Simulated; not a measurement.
Program: an electronic-structure code. Geometries: PBE0-D4/def2-TZVP. ΔE: electronic, gas phase. CCSD(T)/CBS adds triple-zeta CCSD(T) − MP2 to the extrapolated MP2 energy (def2 sets, frozen cores). This one scheme is used for every species. Functionals use def2-TZVPP. B3LYP here is the variant with VWN-RPA as its local correlation; programs differ in this. Each species was taken in one conformer, which may not be the lowest.

Reaction (formal exchange of groups at the Si–O bond): `[AlH2][O][SiH2][AlH2]` + `[CH3][AlH2]` → `[CH3][AlH][SiH2][AlH2]` + `[OH][AlH2]`

`[AlH2][O][SiH2][AlH2]`:

```xyz
10

Al    1.100    1.580   -1.654
O     0.001    0.766   -0.679
Si   -1.073   -0.016    0.273
Al   -0.003   -1.807    1.587
H     1.872    2.812   -1.035
H     1.307    1.064   -3.133
H    -2.172   -0.574   -0.576
H    -1.740    0.971    1.179
H    -0.851   -2.700    2.594
H     1.558   -2.095    1.445
```

`[CH3][AlH2]`:

Cartesian coordinates in Å:
```
C 0.244 -0.050 0.860
Al -0.288 0.027 -1.015
H 1.187 -0.582 1.008
H 0.393 0.968 1.241
H -0.519 -0.512 1.493
H 0.805 0.003 -2.169
H -1.822 0.146 -1.417
```

`[CH3][AlH][SiH2][AlH2]`:

```xyz
12

C     0.154   -1.637   -1.832
Al    0.632   -1.220    0.014
Si   -0.714    0.323    1.357
Al   -0.010    2.630    1.001
H    -0.781   -1.176   -2.155
H     0.064   -2.720   -1.970
H     0.947   -1.307   -2.513
H     1.966   -1.829    0.636
H    -0.614   -0.021    2.807
H    -2.149    0.194    0.954
H    -0.560    3.447   -0.248
H     1.067    3.315    1.949
```

`[OH][AlH2]`:

Cartesian coordinates in Å:
```
O 0.995 0.672 -0.195
Al -0.372 -0.212 0.280
H 1.303 0.720 -1.098
H -1.206 -1.010 -0.805
H -0.721 -0.169 1.817
```

```csv
level,ΔE (kJ/mol),difference from CCSD(T)/CBS
PBE-D4,40.8,-26.0
r2SCAN-D4,58.6,-8.2
B3LYP-D4,72.9,6.1
ωB97X-V,71.3,4.5
ωB97M-V,73.1,6.3
PBE,40.6,-26.2
r2SCAN,58.7,-8.1
B3LYP,72.6,5.8
HF/def2-TZVPP,104.3,37.5
SCS-MP2/def2-TZVPP,80.7,13.9
CCSD/def2-TZVPP,72.1,5.3
CCSD(T)/def2-TZVPP,66.2,-0.6
HF/def2-QZVPP,106.9,40.1
SCS-MP2/def2-QZVPP,81.7,14.9
HF/CBS(def2),107.2,40.4
MP2/CBS(def2),72.7,5.9
CCSD(T)/CBS,66.8,0
```

Largest T1 diagnostic among the species: 0.013.

In def2-TZVPP, CCSD(T) changes the Hartree–Fock value by −38.1 kJ/mol (the triples alone add −5.9 kJ/mol) and MP2 changes it by −32.2 kJ/mol. From PBE to PBE0 (25 % exact exchange), in def2-TZVPP and without D4, ΔE moves by +9.8 kJ/mol.

CCSD(T)/CBS has its own doubt, a few kJ/mol and more with outer-core shells, so smaller differences from it don't rank the levels.

Wall-clock times of runs on species here (5 to 12 atoms): PBE-D4/def2-TZVPP single point (4 runs), 0.7 to 3.6 s each on 2 to 4 threads; B3LYP-D4/def2-TZVPP single point (4 runs), 0.85 to 7 s each on 2 to 4 threads; B97M-V/def2-TZVPP single point (3 runs), 1.9 to 13 s each on 2 threads; PBE0-D4/def2-TZVP relaxation (4 runs), 2.9 to 71 s each on 2 to 4 threads; PBE0-D4/def2-TZVP vibrational analysis (3 runs), 22 s to 2.8 min each on 2 threads; CCSD(T)/def2-QZVPP single point (2 runs), 30 s to 6.2 min each on 2 threads. The processor was Arm Neoverse V2 (where recorded). Some hosts were shared, and the program was a development build.
